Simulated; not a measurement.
`C[O][Mg][CH3]` + H₂ → `[CH3][MgH]` + CH₃OH  (hydrogenolysis of a Mg–O bond)

Isolated molecules relaxed with PBE0-D4/def2-TZVP; ΔE leaves out vibrations. CBS: MP2 limit from def2 TZ/QZ plus the TZ coupled-cluster correction, frozen cores. This one scheme is used for every species. DFT in def2-TZVPP. For Mg outer-core shells are correlated without core-valence functions, which leaves a few kJ/mol of doubt a bond. Each species was taken in one conformer, which may not be the lowest.

(1) Is it downhill or uphill in electronic energy at CCSD(T)/CBS, and by how much? (Estimate.)

(2) What do these levels give: r2SCANh-D4, BHLYP-D4, ωB97M-V, r2SCAN, CCSD/def2-SVP, CCSD/CBS(def2)? (Estimate.)

Largest T1 diagnostic among the species: 0.010.

Results:

(1) The calculation gave: Uphill: ΔE = +26.7 kcal/mol.

(2) The program gave: r2SCANh-D4 25.3, BHLYP-D4 24.0, ωB97M-V 23.8, r2SCAN 25.6, CCSD/def2-SVP 27.1, CCSD/CBS(def2) 26.1 kcal/mol.

From r2SCAN to r2SCAN0 (25 % exact exchange), in def2-TZVPP and without D4, ΔE moves by −1.2 kcal/mol. In def2-TZVPP, CCSD(T) changes the Hartree–Fock value by +3.7 kcal/mol (the triples alone add +0.6 kcal/mol) and MP2 changes it by +6.5 kcal/mol. Leaving LDA and LC-ωPBE aside and taking each functional with its dispersion term where it has one, the values, not all of them listed here, spread over 6.4 kcal/mol, from B97M-V to r2SCAN-D4.

Wall times of runs on species here (2 to 10 atoms): CCSD(T)/def2-SVP single point (4 runs), 0.1 to 6.5 s each; BHLYP-D4/def2-TZVPP single point (4 runs), 0.1 to 3.3 s each; wB97M-V/def2-TZVPP single point (4 runs), 0.15 to 14 s each; PBE0-D4/def2-TZVP vibrational analysis (4 runs), 0.15 s to 2.4 min each. They ran on 2 to 4 threads of Arm Neoverse V1 (where recorded). Some hosts were shared, and the program was a development build.
